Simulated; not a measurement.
Species: the meitnerium ion Mt4+. Configuration: [Hg] 5f14 6p5 6d5 7s1 (not the ground configuration). Calculated with a radial shooting solver on a logarithmic mesh with Libxc functionals: scalar-relativistic Kohn-Sham, BLYP, spin-polarised, spherical densities, finite nucleus; open shells are filled with parallel spins first (spin-orbit coupling, left out, can overturn this in heavy ions); Fermi nuclear charge, rms radius 6.02 fm (estimated from 0.836 A^(1/3) + 0.57 fm).

Normalised radial functions P(r) = r R(r), r in bohr:

| r | 6s down | 5f down | 6d up |
|---|---|---|---|
| 0.0007286 | 0.1158 | 0.0000 | 0.0000 |
| 0.0009875 | 0.1343 | 0.0000 | 0.0000 |
| 0.001349 | 0.1537 | 0.0000 | 0.0001 |
| 0.001828 | 0.1710 | 0.0000 | 0.0001 |
| 0.002478 | 0.1839 | 0.0000 | 0.0003 |
| 0.003358 | 0.1878 | 0.0000 | 0.0006 |
| 0.004551 | 0.1766 | 0.0000 | 0.0013 |
| 0.006168 | 0.1428 | 0.0001 | 0.0027 |
| 0.008427 | 0.0771 | 0.0003 | 0.0060 |
| 0.01142 | -0.0187 | 0.0008 | 0.0124 |
| 0.01548 | -0.1346 | 0.0022 | 0.0250 |
| 0.02098 | -0.2361 | 0.0062 | 0.0482 |
| 0.02843 | -0.2633 | 0.0168 | 0.0868 |
| 0.03853 | -0.1534 | 0.0425 | 0.1415 |
| 0.05222 | 0.0943 | 0.1000 | 0.1996 |
| 0.07134 | 0.3400 | 0.2161 | 0.2219 |
| 0.09668 | 0.3021 | 0.3988 | 0.1468 |
| 0.131 | -0.1105 | 0.6113 | -0.0486 |
| 0.1776 | -0.4954 | 0.7166 | -0.2610 |
| 0.2407 | -0.2365 | 0.5128 | -0.2648 |
| 0.3262 | 0.5010 | -0.0805 | 0.0482 |
| 0.4456 | 0.6165 | -0.8376 | 0.4100 |
| 0.6039 | -0.3015 | -1.2538 | 0.3438 |
| 0.8185 | -1.1565 | -1.1394 | -0.1790 |
| 1.109 | -1.0960 | -0.7160 | -0.7254 |
| 1.503 | -0.5337 | -0.3165 | -0.9011 |
| 2.037 | -0.1402 | -0.0951 | -0.6813 |
| 2.783 | -0.0170 | -0.0168 | -0.3186 |
| 3.772 | -0.0009 | -0.0016 | -0.0881 |
| 5.112 | 0.0000 | -0.0001 | -0.0122 |
| 6.929 | 0.0000 | 0.0000 | -0.0007 |

6s down: eigenvalue -159.13 eV, 5 radial nodes at r = 0.0108, 0.0471, 0.123, 0.266, 0.556 bohr, <r> = 0.989 bohr, 90 % of the charge inside 1.39 bohr. 5f down: eigenvalue -98.185 eV, 1 radial node at r = 0.315 bohr, <r> = 0.766 bohr, 90 % of the charge inside 1.16 bohr. 6d up: eigenvalue -50.484 eV, 3 radial nodes at r = 0.123, 0.315, 0.749 bohr, <r> = 1.66 bohr, 90 % of the charge inside 2.41 bohr.

The run behind this took 0.78 s of wall time on one thread (processor not recorded).
